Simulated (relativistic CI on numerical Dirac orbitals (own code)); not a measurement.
**Sensitivity of the levels of Bh35+ to α and to the nuclear radius**

Calculated at this level of theory: Dirac-Coulomb-Breit CI, separate exchange-only KLI orbitals for each configuration, derivatives by finite differences, unscaled Slater integrals, QED left out (own radial code, finite nucleus).

Configuration list (outside the closed core [Kr] 4d10 4f14 5s2): 5p⁶5d⁴, 5p⁶5d³5f, 5p⁵5d⁵, 5p⁶5d²5f², 5p⁶5d²6s². Levels of other configurations are missing.

With x = (α/α₀)² − 1 an excitation energy changes as ω = ω₀ + qx; K = 2q/ω₀ is the relative enhancement. Terms are leading LS components, so labels can repeat. The field-shift factor is F = δν/δ⟨r²⟩ for the transition from the lowest level.

Lowest level 5p⁶5d⁴ ³P0.

```csv
Level,ω₀ (cm⁻¹),q (cm⁻¹),K,F (GHz/fm²)
5p⁶5d⁴ ⁵D1,215702,243600,2.26,64.5
5p⁶5d⁴ ³F4,250932,242800,1.94,66.8
5p⁶5d⁴ ⁵D2,256551,248300,1.94,68.3
5p⁶5d⁴ ³F3,264953,246500,1.86,68.5
5p⁶5d⁴ ⁵D0,453904,486300,2.14,131
5p⁶5d⁴ ⁵D2,454345,481900,2.12,130
5p⁶5d⁴ ³H4,465479,487200,2.09,131
5p⁶5d⁴ ⁵D3,468183,487500,2.08,132
5p⁶5d⁴ ³H5,481787,485100,2.01,132
5p⁶5d⁴ ³D1,490242,488900,1.99,133
5p⁶5d⁴ ¹I6,492479,485200,1.97,133
5p⁶5d⁴ ³F3,498967,483800,1.94,133
5p⁶5d⁴ ³G4,503830,486900,1.93,134
```

At this charge energies of transitions that change n are usually good to better than 1 %, and those within a shell (Δn = 0) to a few per cent. Terms inside the open d or f shell come out 10 to 20 % too wide with unscaled integrals.
